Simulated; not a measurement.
Species: Ar II. Configuration: [Ne] 3s2 3p5 (the NIST ground configuration). Method: non-relativistic Kohn-Sham, BLYP, spin-polarised, spherical densities, point nucleus; open shells are filled with parallel spins first; computed with a radial shooting solver on a logarithmic mesh with Libxc functionals.

Normalised radial functions P(r) = r R(r), r in bohr:

r         2s down
0.009287   0.3291
0.01181    0.3991
0.01501    0.4773
0.01908    0.5609
0.02426    0.6437
0.03083    0.7155
0.0392     0.7609
0.04983    0.7587
0.06335    0.6834
0.08053    0.5093
0.1024     0.2188
0.1312    -0.1992
0.1668    -0.6774
0.212     -1.1465
0.2695    -1.4955
0.3426    -1.6217
0.4356    -1.4834
0.5537    -1.1347
0.7039    -0.7093
0.8948    -0.3502
1.138     -0.1306
1.446     -0.0345
1.838     -0.0060
2.337     -0.0006
2.971     0.0000
3.777     0.0000
4.801     0.0000

2s down: eigenvalue -308.40 eV, 1 radial node at r = 0.117 bohr, <r> = 0.416 bohr, 90 % of the charge inside 0.650 bohr.

Timing: the run behind this took 0.1 s of wall time on one thread (processor not recorded).
